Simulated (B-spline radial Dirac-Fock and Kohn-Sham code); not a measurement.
# Elastic scattering of 5.71 keV electrons by the free uranium atom

The computed values come from a B-spline atomic structure program: relativistic (Dirac) partial waves in the static field of the Dirac-Fock atom with Furness-McCarthy exchange, without polarisation or absorption potentials.

```csv
θ (°),dσ/dΩ (Å²/sr),Sherman function
0,201,0.000
10,1.72,-0.001
20,0.236,-0.006
30,0.0742,0.020
40,0.0333,0.045
50,0.0180,-0.009
60,0.0118,-0.115
70,0.00946,-0.124
80,0.00819,-0.007
90,0.00669,0.159
100,0.00474,0.308
110,0.00294,0.333
120,0.00232,-0.035
130,0.00373,-0.333
140,0.00737,-0.281
150,0.0126,-0.184
160,0.0181,-0.109
170,0.0223,-0.050
180,0.0238,0.000
```

The total elastic cross section is 1.77 Å², the first transport cross section 0.117 Å² and the second, weighted with (3/2) sin²θ, 0.150 Å². The mean deflection is ⟨1 − cos θ⟩ = 0.0663, and 2.3 % of the collisions scatter beyond 90°.

On this grid of angles the cross section has a minimum near 120°.

Phase shifts modulo π (rad) for κ = −1 to −5: -0.613, 0.546, -0.999, 0.894, -0.036.
